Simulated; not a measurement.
Species: Mc. Configuration: [Rn] 5f14 6d10 7s2 7p2 7d1 (a chosen configuration; the ground configuration is not known).

All-electron calculation, Dirac Kohn-Sham, PBE, spin-unpolarised, spherical densities, point nucleus; open shells fill j = l - 1/2 first. Program: a radial shooting solver on a logarithmic mesh with Libxc functionals.

Energy parts (eV):
part                       energy
total                 -1393852.85
kinetic                2131673.29
electron-nucleus      -3994655.80
Hartree                 489486.61
exchange-correlation    -20356.95

Orbitals (lengths in bohr, moments of r in powers of bohr):
orbital  occ.  eigenvalue (eV)       <r^4>
1s1/2       2        -208203.3   5.047e-08
2s1/2       2        -42919.27   5.932e-06
2p1/2       2        -41555.47   3.090e-06
2p3/2       4        -28795.75  0.00001040
3s1/2       2        -11564.88   0.0002174
3p1/2       2        -10972.98   0.0001764
3p3/2       4        -7868.929   0.0004220
3d3/2       4        -7071.278   0.0002521
3d5/2       6        -6565.942   0.0003116
4s1/2       2        -3352.812    0.004087
4p1/2       2        -3075.754    0.003958
4p3/2       4        -2183.267    0.008331
4d3/2       4        -1792.877    0.007805
4d5/2       6        -1654.871    0.009267
4f5/2       6        -1143.654    0.007414
4f7/2       8        -1102.696    0.008027
5s1/2       2        -898.6928     0.05813
5p1/2       2        -776.3479     0.06359
5p3/2       4        -515.9446      0.1317
5d3/2       4        -349.6120      0.1697
5d5/2       6        -313.9114      0.2027
6s1/2       2        -178.9232      0.9405
6p1/2       2        -133.8999       1.233
5f5/2       6        -115.9871      0.3897
5f7/2       8        -108.0663      0.4289
6p3/2       4         -75.8834       3.023
6d3/2       4         -26.1661       8.607
6d5/2       6         -21.2849       11.66
7s1/2       2         -20.7188       32.93
7p1/2       2         -10.7386       76.54
7p3/2       0          -5.1719       321.9
7d3/2       1          -0.7070       18120
7d5/2       0          -0.6757       20160

The highest occupied level is 7d3/2 at -0.707 eV. The configuration is held as typed, so some empty levels lie below it. The density falls to 0.001 e/bohr^3 at r = 4.23 bohr. Summed over all electrons, <r^2> = 177.8 bohr^2, which gives a Langevin (diamagnetic) susceptibility term of -141 x 10^-6 cm^3/mol.

Timing: the run behind this took 0.26 s of wall time on one thread (processor not recorded).
